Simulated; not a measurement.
Rn25+, 61 electrons, occupied as [Kr] 4d8 4f14 5s1 5d2 (not the ground configuration). Method: scalar-relativistic Kohn-Sham, SOGGA, spin-polarised, spherical densities, finite nucleus; open shells are filled with parallel spins first (spin-orbit coupling, left out, can overturn this in heavy ions); Fermi nuclear charge, rms radius 5.6915 fm; computed with a radial shooting solver on a logarithmic mesh with Libxc functionals.

Local quantities along the radius. ELF = 1/(1 + alpha^2) is the electron localisation function; alpha = (tau - tau_W)/tau_unif compares the Pauli kinetic energy density with that of the uniform gas (summed over spins). tau is taken from the large components.

```
   r/bohr * ELF (the largest magnitude, 1, reaches the edge; | marks zero)
0.0005831 |                                                      *
0.0007593 |                                                      *
0.0009887 |                                                      *
 0.001298 |                                                      *
  0.00169 |                                                      *
   0.0022 |                                                      *
 0.002865 |                                                      *
 0.003731 |                                                      *
 0.004858 |                                                      *
 0.006377 |                                                     *
 0.008303 |                                                    *
  0.01081 |                                               *
  0.01408 |                                  *
  0.01833 |                    *
  0.02387 |                  *
  0.03133 |                             *
   0.0408 |                                       *
  0.05312 |                                      *
  0.06917 |                        *
  0.09007 |                   *
   0.1173 |                                 *
    0.154 |                                     *
   0.2005 |                    *
    0.261 |                     *
   0.3399 |                                    *
   0.4426 |                                  *
   0.5809 |                 *
   0.7564 |            *
    0.985 |            *
    1.283 |  *
     1.67 *
    2.175 *
```

On this mesh the ELF has minima near r = 0.021, 0.079, 0.23 bohr, which separate the shells, and maxima near 0.046 (0.74), 0.13 (0.70), 0.39 (0.70), 0.86 (0.26).

The run behind this took 0.33 s of wall time on one thread of Arm Neoverse N1. The host was shared, so the time is rough.
